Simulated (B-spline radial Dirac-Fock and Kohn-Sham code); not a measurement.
# Electron momentum distribution of Pa⁷⁹⁺: Compton profiles

System: Pa⁷⁹⁺ in the configuration [Ne] 3s2.

The computed values come from a radial finite-basis atomic code: the impulse approximation on Dirac-Fock orbitals of the configuration average with a finite nucleus. pz is in atomic units of momentum; subshell profiles are per electron, for a selection of subshells; open shells are spread over both j values by their weights.

```tsv
pz	J total	J 2p1/2	J 2p3/2	J 3s1/2
4.4	0.2315	0.0128	0.0151	0.0402
6.3	0.2086	0.0128	0.0150	0.0304
8.9	0.1779	0.0127	0.0149	0.0180
13	0.1434	0.0124	0.0143	0.00726
18	0.1192	0.0115	0.0128	0.00489
25	0.08950	0.00956	0.00983	0.00422
35	0.05196	0.00633	0.00562	0.00148
50	0.02372	0.00286	0.00200	0.000215
70	0.01064	0.000943	0.000485	0.000163
```

Task: What is the peak value J(0), and which subshell contributes most to it?

Result: J(0) = 0.2597. The 3s1/2 subshell gives the largest part, 41 %.

Mean momentum ⟨p⟩ by subshell (a.u.): 1s1/2 109, 2s1/2 39.5, 2p1/2 50.9, 2p3/2 41.5, 3s1/2 21.6.
